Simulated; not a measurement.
Removal energies from the californium ion Cf+, [Rn] 5f10 7s1, by Delta-SCF beside the eigenvalue of the level emptied. Method: scalar-relativistic Kohn-Sham, LDA (Slater exchange, Perdew-Wang correlation), spin-polarised, spherical densities, finite nucleus; Fermi nuclear charge, rms radius of each element as measured or else 0.836 A^(1/3) + 0.57 fm; computed with a radial shooting solver on a logarithmic mesh with Libxc functionals. Open shells are filled with parallel spins first.

removed from,final configuration,Delta-SCF (eV),-eigenvalue (eV)
7s,[Rn] 5f10,12.840,10.004
5f,[Rn] 5f9 7s1,16.096,9.683
6p,[Hg] 5f10 6p5 7s1,35.540,30.180
6s,[Xe] 4f14 5d10 5f10 6s1 6p6 7s1,67.978,61.918

Timing: 5 timed runs behind this took 0.49 to 0.7 s of wall time each (median 0.52 s), on one thread (processor not recorded).
